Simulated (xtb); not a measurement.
xtb input:

```bash
xtb mol.xyz --gfn 1 --sp --chrg 0 --uhf 0
```
mol.xyz:
```
14

C     -1.53979150     0.26545639     0.27089219
C     -0.62338202    -0.98154047     0.20237947
C      0.59707019    -0.03733106     0.27862315
C     -0.32373306     1.12397970    -0.15764146
N      1.71320044    -0.34677875    -0.60216196
H     -1.85565850     0.48487070     1.29119961
H     -2.41652261     0.27983329    -0.37473893
H     -0.66443027    -1.45559828    -0.77908749
H     -0.72968169    -1.74198353     0.97616781
H      0.89113256     0.10039388     1.32883462
H     -0.18380706     2.09367149     0.32031273
H     -0.28014244     1.24464730    -1.24079997
H      2.17970751    -1.19598411    -0.30018422
H      2.40601783     0.39421310    -0.57209056
```

Q: Which total energy does the run end on?

A: -16.50348 Eh (GFN1-xTB).
